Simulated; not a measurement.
Reactions of `O[Si](F)(Cl)[TeH]`.

Computed with an electronic-structure code on PBE0-D4/def2-TZVP structures; ΔE is electronic, products minus reactants. CCSD(T)/CBS adds triple-zeta CCSD(T) − MP2 to the extrapolated MP2 energy (def2 sets, frozen cores). This one scheme is used for every species. def2 core potentials past Kr. For Br, Te outer-core shells are correlated without core-valence functions, which leaves a few kJ/mol of doubt a bond. Scalar relativity is left out up to krypton. One conformer a species, not always the lowest.

Question: Order these by ΔE at CCSD(T)/CBS, lowest first. (Best estimate.)
A. `O[Si](F)(Cl)[TeH]` + `C=N` → `C=N[Si](O)(F)Cl` + H₂Te
B. `O[Si](F)(Cl)[TeH]` + `CNB(C)N` → `CN[Si](O)(F)Cl` + `CB(N)[TeH]`
C. `O[Si](F)(Cl)[TeH]` + HBr → `O[Si](F)(Cl)Br` + H₂Te
D. `O[Si](F)(Cl)[TeH]` + CH₃NH₂ → `CN[Si](O)(F)Cl` + H₂Te
E. `O[Si](F)(Cl)[TeH]` + `CCC(=N)[SiH3]` → `C[Si](O)(F)[TeH]` + `N=C([SiH3])CCl`
F. `O[Si](F)(Cl)[TeH]` + H₂ → `O[SiH](F)[TeH]` + HCl
G. `O[Si](F)(Cl)[TeH]` + `CCCCS` → `O[Si](F)(Cl)CS` + `CCC[TeH]`

Answer: C (-35.8 kJ/mol), D (-22.9 kJ/mol), A (+1.2 kJ/mol), B (+12.8 kJ/mol), G (+41.1 kJ/mol), F (+81.6 kJ/mol), E (+104.6 kJ/mol).

Largest T1 diagnostic: 0.012, for `C=N[Si](O)(F)Cl`.

Wall-clock times of runs on species here (2 to 15 atoms): PBE0-D4/def2-TZVP relaxation (19 runs), 0.15 s to 2.3 min each; PBE0-D4/def2-TZVP vibrational analysis (12 runs), 0.15 s to 4.7 min each. They ran on 2 to 4 threads of various AMD EPYC, Arm Neoverse and Intel Xeon processors (where recorded). Some hosts were shared, and the program was a development build.
